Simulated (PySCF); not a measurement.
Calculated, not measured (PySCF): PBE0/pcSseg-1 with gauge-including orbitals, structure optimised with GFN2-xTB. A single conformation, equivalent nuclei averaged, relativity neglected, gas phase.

δ = σ(ref) − σ, references computed at the same level: TMS for $^{1}$H, $^{13}$C. Shifts are as computed. Against solution values, carbons near 30 ppm lie about +3 ppm off and those near 130 ppm about +5 ppm. Of 1211 compounds with measured shifts, 218 miss one by over three times the rms of a fit or turn the order of signals round; such compounds aren't used in these exercises. OH and NH positions are gas-phase values without hydrogen bonding to other molecules.

Question: Order these molecules by the shift of their most deshielded carbon-bound hydrogen, lowest δ first.
A. Cc1ccpc(F)p1
B. CC1=C[C@H](F)CO1
C. C=C/C(C)=N/N=C\C
D. CC1(C(=O)F)CC1

Answer: D (1.45 ppm, hydrogen on a three-membered-ring carbon), B (6.12 ppm, hydrogen on an allylic sp3 CH bonded to F), C (6.77 ppm, hydrogen on an alkene CH), A (9.25 ppm, hydrogen on an aromatic CH).

Question: Order these molecules by the shift of their most shielded carbon-bound hydrogen, lowest δ first.
A. C=C/C(C)=N/N=C\C
B. CC1(C(=O)F)CC1
C. Cc1cc(N)cc(F)c1
D. Cc1ccpc(F)p1

Answer: B (0.82 ppm, hydrogen on a three-membered-ring carbon), A (1.69 ppm, hydrogen on a methyl carbon), C (2.35 ppm, hydrogen on a methyl carbon on an aromatic ring), D (3.02 ppm, hydrogen on a methyl carbon on an aromatic ring).

Question: How many $^{13}$C and $^{1}$H signals does each give (equivalence by symmetry and fast rotation, but not about amide C–N or C=N bonds)? `C=C/C(C)=N/N=C\C`, `Cc1ccpc(F)p1`, `Cc1cc(N)cc(F)c1`, `CC1(C(=O)F)CC1`, `CNc1ccn(C)c1`, `CC1=C[C@H](F)CO1`

Answer: C=C/C(C)=N/N=C\C: 6 C, 6 H; Cc1ccpc(F)p1: 5 C, 3 H; Cc1cc(N)cc(F)c1: 7 C, 5 H; CC1(C(=O)F)CC1: 4 C, 3 H; CNc1ccn(C)c1: 6 C, 6 H; CC1=C[C@H](F)CO1: 5 C, 5 H.

Time and hardware: 6 timed runs behind this (PBE0/pcSseg-1 NMR shielding; inputs of 13 to 18 atoms) needed 14 to 47 s of wall time each (median 27 s), on one thread of various Arm Neoverse processors (where recorded). Some hosts were shared, so the times are rough.
